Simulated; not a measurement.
Reactions of CH$_{6}$ClFGeSi, SMILES `[CH3][Ge]([F])([SiH3])[Cl]`.

Calculated with an electronic-structure code (gas phase, PBE0-D4/def2-TZVP geometries, no zero-point term in ΔE). CCSD(T)/CBS is the MP2 limit (def2-TZVPP, def2-QZVPP) plus CCSD(T) − MP2 in def2-TZVPP, frozen cores. This one scheme is used for every species. For Ga, Ge, Se outer-core shells are correlated without core-valence functions, which leaves a few kJ/mol of doubt a bond. Scalar relativity is left out up to krypton. One conformer a species, not always the lowest.

(1) Order these by ΔE at CCSD(T)/CBS, lowest first. (Best estimate.)
A. `[CH3][Ge]([F])([SiH3])[Cl]` + `CB(O)F` → `[CH3][Ge]([F])([F])[Cl]` + `CB(O)[SiH3]`
B. `[CH3][Ge]([F])([SiH3])[Cl]` + `[AlH2][SiH2][SiH3]` → `[AlH2][SiH]([SiH3])[SiH3]` + `[CH3][GeH]([F])[Cl]`
C. `[CH3][Ge]([F])([SiH3])[Cl]` + `C[Se][GaH][F]` → `C[Se][Ge]([CH3])([F])[Cl]` + `[F][GaH][SiH3]`
D. `[CH3][Ge]([F])([SiH3])[Cl]` + H₂O → `O[SiH3]` + `[CH3][GeH]([F])[Cl]`
E. `[CH3][Ge]([F])([SiH3])[Cl]` + `COBCl` → `[SiH3]OBCl` + `[CH3][Ge]([CH3])([F])[Cl]`
F. `[CH3][Ge]([F])([SiH3])[Cl]` + `C[S][Al]([F])[Cl]` → `[CH3][Ge]([F])([F])[SiH3]` + `C[S][Al]([Cl])[Cl]`
G. `[CH3][Ge]([F])([SiH3])[Cl]` + `NC(=O)S` → `O=C(S)N[SiH3]` + `[CH3][GeH]([F])[Cl]`
H. `[CH3][Ge]([F])([SiH3])[Cl]` + `C[S][GeH3]` → `[SiH3][S][GeH3]` + `[CH3][Ge]([CH3])([F])[Cl]`

Largest T1 diagnostic: 0.015, for `NC(=O)S`.

Answers

(1) E (-1.78 eV), H (-1.11 eV), D (-0.66 eV), G (-0.38 eV), B (0.00 eV), F (+0.32 eV), C (+0.44 eV), A (+1.27 eV).

Wall-clock times of runs on species here (3 to 13 atoms): PBE0-D4/def2-TZVPP single point (22 runs), 0.2 to 17 s each on 2 to 4 threads, plus one NVIDIA H100 GPU for 2 of the runs; PBE0-D4/def2-TZVP vibrational analysis (17 runs), 0.8 s to 4.3 min each on 2 to 4 threads, plus one NVIDIA H100 GPU for one of the runs. They ran on various AMD EPYC, Arm Neoverse and Intel Xeon processors (where recorded). Some hosts and some GPUs were shared, and the program was a development build.
